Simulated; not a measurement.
Task: Method: non-relativistic Kohn-Sham, LB94 model potential, spin-polarised, spherical densities, point nucleus; open shells are filled with parallel spins first (spin-orbit coupling, left out, can overturn this in heavy ions); computed with a radial shooting solver on a logarithmic mesh with Libxc functionals. Response by self-consistent Sternheimer equations with the Hartree and adiabatic LDA kernel. For heavy and open-shell atoms this level of theory can miss by tens of per cent. Rank Ni, Kr, Zn2+, Zr, Bi, Ta+, At+ (NIST ground configurations) by static dipole polarisability, largest first.

Result: Zr 99.74, Bi 51.53, Ta+ 42.10, Ni 36.78, At+ 24.99, Kr 16.97, Zn2+ 2.484 bohr^3.

Time and hardware: 7 timed runs behind this took 1.2 to 3.8 s of wall time each (median 2.2 s), on one thread (processor not recorded).
